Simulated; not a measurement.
Au3+, 76 electrons, occupied as [Kr] 4d10 4f14 5s2 5p5 5d8 6p1 (not the ground configuration). All-electron calculation, scalar-relativistic Kohn-Sham, r2SCAN, spin-unpolarised, spherical densities, finite nucleus; meta-GGA in the generalised Kohn-Sham scheme; Fermi nuclear charge, rms radius 5.4371 fm. Program: a radial shooting solver on a logarithmic mesh with Libxc functionals.

Radial electron density D(r) = 4 pi r^2 rho(r):

| r (bohr) | D(r) (e/bohr) |
|---|---|
| 0.0008626 | 8.328 |
| 0.001004 | 10.44 |
| 0.00116 | 12.90 |
| 0.00135 | 16.05 |
| 0.001572 | 19.86 |
| 0.00183 | 24.44 |
| 0.00213 | 29.86 |
| 0.00248 | 36.20 |
| 0.002887 | 43.49 |
| 0.003334 | 51.23 |
| 0.003882 | 60.18 |
| 0.004519 | 69.69 |
| 0.005261 | 79.41 |
| 0.006124 | 88.80 |
| 0.00713 | 97.21 |
| 0.0083 | 103.9 |
| 0.009585 | 108.0 |
| 0.01116 | 109.6 |
| 0.01299 | 108.3 |
| 0.01512 | 104.8 |
| 0.01761 | 100.4 |
| 0.0205 | 97.36 |
| 0.02386 | 97.92 |
| 0.02756 | 103.3 |
| 0.03208 | 114.4 |
| 0.03735 | 128.6 |
| 0.04348 | 141.6 |
| 0.05062 | 148.1 |
| 0.05892 | 145.0 |
| 0.0686 | 133.6 |
| 0.07922 | 121.3 |
| 0.09223 | 115.0 |
| 0.1074 | 120.0 |
| 0.125 | 131.6 |
| 0.1455 | 137.8 |
| 0.1694 | 128.5 |
| 0.1972 | 105.5 |
| 0.2278 | 83.91 |
| 0.2651 | 74.76 |
| 0.3087 | 80.83 |
| 0.3593 | 89.15 |
| 0.4183 | 86.08 |
| 0.487 | 69.73 |
| 0.5669 | 49.03 |
| 0.6547 | 33.90 |
| 0.7622 | 25.36 |
| 0.8874 | 21.51 |
| 1.033 | 18.43 |
| 1.203 | 14.47 |
| 1.4 | 10.11 |
| 1.63 | 6.325 |
| 1.882 | 3.763 |
| 2.191 | 2.087 |
| 2.551 | 1.149 |
| 2.97 | 0.6268 |
| 3.457 | 0.3189 |
| 4.025 | 0.1387 |
| 4.686 | 0.04756 |
| 5.411 | 0.01305 |
| 6.3 | 0.002351 |
| 7.334 | 0.0002808 |

D(r) has 4 maxima, at r = 0.0112, 0.0523, 0.144, 0.377 bohr, and minima at 0.0219, 0.0930, 0.265 bohr, inside which lie 1.89, 11.00, 29.93 electrons.

The run behind this took 0.18 s (wall time) on one thread (processor not recorded).
